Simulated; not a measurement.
`[F][Ga-]1([Cl])[O]C=CC=[O+]1` + H–F → `[F][Ga]([F])[Cl]` + `O=C/C=C\O` at 700 K and 1 bar (ligand exchange at a Ga–O bond).

Gas-phase electronic energies from the program, PBE0-D4/def2-TZVP geometries. CBS: MP2 limit from def2 TZ/QZ plus the TZ coupled-cluster correction, frozen cores. This one scheme is used for every species. For Ga outer-core shells are correlated without core-valence functions, which leaves a few kJ/mol of doubt a bond. Scalar relativity is left out up to krypton. One conformer a species, not always the lowest.

```csv
species,CCSD(T)/CBS energy (Eh),H − E (kJ/mol),S (J/(mol·K))
`[F][Ga-]1([Cl])[O]C=CC=[O+]1`,-2749.96297,255.4,535.5
H–F,-100.39570,45.2,198.5
`[F][Ga]([F])[Cl]`,-2583.43598,60.9,377.0
`O=C/C=C\O`,-266.88308,235.0,375.8
```

H − E and S are ideal-gas, rigid-rotor, harmonic terms from PBE0-D4/def2-TZVP, for one conformer and one mirror image of each species. 1 Eh = 2625.50 kJ/mol, R = 8.31446 J/(mol·K).

Q: By hand: ΔE, ΔH, ΔS and ΔG.

A: ΔE = (-2583.43598) + (-266.88308) − (-2749.96297) − (-100.39570) = 0.03961 Eh = 104.0 kJ/mol. Δ(H − E) = 60.9 + 235.0 − 255.4 − 45.2 = -4.7, so ΔH = 99.3 kJ/mol. ΔS = 377.0 + 375.8 − 535.5 − 198.5 = 18.8 J/(mol·K). ΔG = 99.3 − 700 × (18.8)/1000 = 86.1 kJ/mol.

Q: By hand: the equilibrium constant, and the temperature at which ΔG would vanish if ΔH and ΔS stayed fixed.

A: log₁₀ K = −ΔG/(RT ln 10) = -6.4. ΔG = 0 at ΔH/ΔS = 5282 K, far beyond where these terms or the molecules hold.

ΔH outweighs TΔS. A doubt of 5 kJ/mol in ΔE shifts log₁₀ K by 0.4 here. Other conformers and mirror images would add mixing entropy, several J/(mol·K) or more a flexible species. Modes under 60 cm⁻¹, often nearly free rotors, make the harmonic entropy too high. These are equilibria of isolated gas molecules and say nothing of rates. Largest T1 diagnostic: 0.018 (customary marks: 0.02 for closed shells, 0.045 for open ones).

Wall times of runs on species here (2 to 11 atoms): PBE0-D4/def2-TZVP relaxation (4 runs), 0.76 to 27 s each on 2 threads, plus one NVIDIA H100 GPU for one of the runs; PBE0-D4/def2-TZVP vibrational analysis (4 runs), 1.2 s to 4.3 min each on 2 threads, plus one NVIDIA H100 GPU for one of the runs. The processor was AMD EPYC 7R13 (where recorded). Some hosts and some GPUs were shared with other jobs. The program was a development build.
